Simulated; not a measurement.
All-electron atom: Db2+ in [Rn] 5f14 6d2 7s1.

Calculated with a radial shooting solver on a logarithmic mesh with Libxc functionals: scalar-relativistic Kohn-Sham, BLYP, spin-unpolarised, spherical densities, point nucleus.

Energy parts (eV):
| part | energy |
|---|---|
| total | -1075402.39 |
| kinetic | 1366885.80 |
| electron-nucleus | -2814597.73 |
| Hartree | 388779.35 |
| exchange-correlation | -16469.82 |

Orbitals (lengths in bohr, moments of r in powers of bohr; <r^-3> diverges for s and p1/2; r(90%) holds 90 % of the orbital's charge):
| orbital | occ. | eigenvalue (eV) | <r^-3> | r(90%) | <1/r> | <r^4> |
|---|---|---|---|---|---|---|
| 1s | 2 | -162406.8 | - | 0.0207 | 162.0 | 9.178e-08 |
| 2s | 2 | -32067.34 | - | 0.0727 | 38.15 | 0.00001169 |
| 2p | 6 | -25019.04 | 85560 | 0.0743 | 28.72 | 0.00001275 |
| 3s | 2 | -8438.314 | - | 0.177 | 13.77 | 0.0004134 |
| 3p | 6 | -6540.797 | 21900 | 0.192 | 11.20 | 0.0005656 |
| 3d | 10 | -5250.372 | 2102 | 0.181 | 10.19 | 0.0004478 |
| 4s | 2 | -2326.403 | - | 0.367 | 6.025 | 0.007869 |
| 4p | 6 | -1711.839 | 6165 | 0.409 | 5.038 | 0.01205 |
| 4d | 10 | -1220.083 | 552.5 | 0.431 | 4.531 | 0.01470 |
| 4f | 14 | -739.1532 | 128.8 | 0.428 | 4.186 | 0.01414 |
| 5s | 2 | -571.1352 | - | 0.723 | 2.817 | 0.1215 |
| 5p | 6 | -371.2345 | 1663 | 0.836 | 2.346 | 0.2152 |
| 5d | 10 | -198.4484 | 127.4 | 0.977 | 1.983 | 0.3972 |
| 6s | 2 | -101.7769 | - | 1.57 | 1.214 | 2.663 |
| 6p | 6 | -54.0739 | 269.1 | 2.02 | 0.9235 | 7.321 |
| 5f | 14 | -40.7422 | 18.05 | 1.40 | 1.466 | 1.764 |
| 7s | 1 | -20.7698 | - | 3.95 | 0.4559 | 104.5 |
| 6d | 2 | -18.5795 | 9.619 | 3.29 | 0.5834 | 49.87 |

The highest occupied level is 6d at -18.579 eV. The density falls to 0.001 e/bohr^3 at r = 4.12 bohr. For comparison, the ionisation energy in NIST's Atomic Spectra Database is 23 eV (theoretical). In exact Kohn-Sham theory the highest level is minus the ionisation energy, but local and semilocal functionals leave it too shallow, through self-interaction and a potential that decays too fast; potentials with the right tail come closer.

Beside tabulated values, note that spin-unpolarised runs miss the spin-polarisation part of the exchange energy of open shells, and scalar-relativistic runs lack spin-orbit coupling.

Cost: the calculation behind this needed 0.28 s (wall time) on one thread (processor not recorded).
